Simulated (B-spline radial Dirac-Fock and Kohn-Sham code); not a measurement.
# Photoemission from Rn at 1590 eV, detector at θ = 54.7°, φ = 180°

System: atomic radon, configuration 1s2 2s2 2p6 3s2 3p6 3d10 4s2 4p6 4d10 4f14 5s2 5p6 5d10 6s2 6p6. Level of theory: Dirac-Hartree-Slater photoionisation with a Latter tail; cross sections with all multipoles, angular parameters from the dipole term and its interference with E2; a radial finite-basis atomic code. Thresholds are tabulated edges, those marked * orbital energies of the model. For linearly polarised light dσ/dΩ = σ/(4π) [1 + β P₂(cos θ) + (δ + γ cos²θ) sin θ cos φ], with θ from the polarisation vector and φ the angle between the beam and the projection of the electron momentum on the plane normal to the polarisation. The dipole factor is 1 + βP₂ and the non-dipole term is the rest of the bracket. Open shells are filled statistically over j.

Input file task.json (cfg lists n, l and occupation; rrms is the nuclear radius in fm):

```json
{"items": [{
  "Z": 86,
  "q": 0,
  "cfg": [[1, 0, 2], [2, 0, 2], [2, 1, 6], [3, 0, 2], [3, 1, 6], [3, 2, 10], [4, 0, 2], [4, 1, 6], [4, 2, 10], [4, 3, 14], [5, 0, 2], [5, 1, 6], [5, 2, 10], [6, 0, 2], [6, 1, 6]],
  "A": 222,
  "rrms": 5.6915,
  "do": "xps",
  "hv": [50.8, 89.3, 96.4, 100, 139.0, 162.0, 200, 215.0, 217.0, 517.0, 707.0, 961.0, 1000, 1070.0, 1140.0, 1150.0, 1160.0, 1450.0, 1590.0, 1910.0, 2000, 2040.0, 3520.0, 3830.0, 4550.0, 5414.7, 6360.0, 8047.8, 9251.7, 12000],
  "edges": {"K": 98404.0, "L1": 18049.0, "L2": 17337.0, "L3": 14619.0, "M1": 4482.0, "M2": 4159.0, "M3": 3538.0, "M4": 3022.0, "M5": 2892.0, "N1": 1097.0, "N2": 929.0, "N3": 768.0, "N4": 567.0, "N5": 541.0, "N6": 238.0, "N7": 238.0, "O1": 214.0, "O2": 164.0, "O3": 127.0}
}]}
```

Run with: `python xray2_run.py task.json out`

| subshell | threshold (eV) | σ (kb) | β | γ | δ | dipole factor | non-dipole term | dσ/dΩ (kb/sr) |
| --- | --- | --- | --- | --- | --- | --- | --- | --- |
| 4s | 1097.0 | 25.8 | 1.71 | 0.85 | 0.003 | 1.002 | -0.234 | 1.58 |
| 4p1/2 | 929.0 | 25.8 | 1.17 | 0.60 | 0.051 | 1.001 | -0.205 | 1.63 |
| 4p3/2 | 768.0 | 84.7 | 1.21 | 0.37 | 0.027 | 1.001 | -0.124 | 5.91 |
| 4d3/2 | 567.0 | 124 | 0.96 | 0.05 | 0.010 | 1.001 | -0.022 | 9.65 |
| 4d5/2 | 541.0 | 184 | 1.13 | 0.02 | 0.009 | 1.001 | -0.012 | 14.5 |
| 4f5/2 | 238.0 | 156 | 1.01 | 0.14 | 0.073 | 1.001 | -0.098 | 11.2 |
| 4f7/2 | 238.0 | 201 | 1.02 | 0.15 | 0.074 | 1.001 | -0.102 | 14.4 |
| 5s | 214.0 | 7.75 | 1.79 | 0.56 | 0.000 | 1.002 | -0.151 | 0.524 |
| 5p1/2 | 164.0 | 7.55 | 1.55 | 0.43 | -0.003 | 1.001 | -0.115 | 0.532 |
| 5p3/2 | 127.0 | 20.6 | 1.47 | 0.24 | -0.001 | 1.001 | -0.063 | 1.53 |
| 5d3/2 | 55.86* | 19.7 | 1.21 | -0.01 | 0.002 | 1.001 | +0.002 | 1.57 |
| 5d5/2 | 51.13* | 28.2 | 1.33 | -0.03 | 0.003 | 1.001 | +0.006 | 2.26 |
| 6s | 25.25* | 1.35 | 1.80 | 0.51 | -0.001 | 1.002 | -0.137 | 0.0925 |
| 6p1/2 | 13.27* | 0.997 | 1.59 | 0.39 | -0.006 | 1.001 | -0.100 | 0.0715 |
| 6p3/2 | 9.27* | 2.27 | 1.51 | 0.21 | -0.003 | 1.001 | -0.055 | 0.171 |

Values without a named source are computed, but for edge energies of neutral atoms, which are taken from tables.
